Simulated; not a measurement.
Ionisation ladder of platinum, from Pt22+ to Pt43+. Each ion is in the ground configuration listed by NIST, and IE = E(next ion) - E(this ion). All-electron calculation, Dirac Kohn-Sham, relativistic LDA (MacDonald-Vosko exchange, VWN5 correlation), spin-unpolarised, spherical densities, finite nucleus; open shells fill j = l - 1/2 first; Fermi nuclear charge, rms radius 5.427 fm. Program: a radial shooting solver on a logarithmic mesh with Libxc functionals.

| species | configuration | IE, Delta-SCF (eV) | <r> HOMO (bohr) | IE, NIST (eV) | kind | error (eV) |
|---|---|---|---|---|---|---|
| Pt22+ | [Kr] 4d10 4f10 | 655.40 | 0.453 | 660 | theory | -4.6 |
| Pt23+ | [Kr] 4d10 4f9 | 702.85 | 0.446 | 710 | theory | -7.2 |
| Pt24+ | [Kr] 4d10 4f8 | 751.48 | 0.439 | 760 | theory | -8.5 |
| Pt25+ | [Kr] 4d10 4f7 | 801.28 | 0.432 | 820 | theory | -18.7 |
| Pt26+ | [Kr] 4d10 4f6 | 857.37 | 0.422 | 870 | theory | -12.6 |
| Pt27+ | [Kr] 4d10 4f5 | 909.78 | 0.416 | 930 | theory | -20.2 |
| Pt28+ | [Kr] 4d10 4f4 | 963.31 | 0.410 | 980 | theory | -16.7 |
| Pt29+ | [Kr] 4d10 4f3 | 1018.0 | 0.404 | 1040 | theory | -22.0 |
| Pt30+ | [Kr] 4d10 4f2 | 1073.7 | 0.399 | 1090 | theory | -16.3 |
| Pt31+ | [Kr] 4d10 4f1 | 1130.5 | 0.394 | 1140 | theory | -9.5 |
| Pt32+ | [Kr] 4d10 | 1401.8 | 0.415 | 1402 | theory | -0.2 |
| Pt33+ | [Kr] 4d9 | 1456.6 | 0.411 | 1454 | theory | +2.6 |
| Pt34+ | [Kr] 4d8 | 1511.9 | 0.408 | 1509 | theory | +2.9 |
| Pt35+ | [Kr] 4d7 | 1567.8 | 0.405 | 1567 | theory | +0.8 |
| Pt36+ | [Kr] 4d6 | 1624.4 | 0.402 | 1624 | theory | +0.4 |
| Pt37+ | [Kr] 4d5 | 1681.5 | 0.399 | 1680 | theory | +1.5 |
| Pt38+ | [Kr] 4d4 | 1764.7 | 0.390 | 1763 | theory | +1.7 |
| Pt39+ | [Kr] 4d3 | 1823.8 | 0.387 | 1821 | theory | +2.8 |
| Pt40+ | [Kr] 4d2 | 1883.6 | 0.384 | 1883 | theory | +0.6 |
| Pt41+ | [Kr] 4d1 | 1943.8 | 0.381 | 1941 | theory | +2.8 |
| Pt42+ | [Kr] | 2172.4 | 0.391 | 2171 | theory | +1.4 |
| Pt43+ | [Ar] 3d10 4s2 4p5 | 2231.5 | 0.389 | 2228 | theory | +3.5 |

Reference values: NIST Atomic Spectra Database (exp. = measured, semi-emp. = semi-empirical, theory = theoretical value adopted there). The ionisation energy per charge of the ion left behind rises most, in proportion, at Pt32+ ([Kr] 4d10), from 35.328 to 42.480 eV. Spin polarisation and multiplet splitting are left out, so open shells lie too high by an amount that depends on their filling.

Beside tabulated values, note that spin-unpolarised runs miss the spin-polarisation part of the exchange energy of open shells.

Time and hardware: 23 timed runs behind this took 0.08 to 0.13 s of wall time each (median 0.11 s), on one thread (processor not recorded).
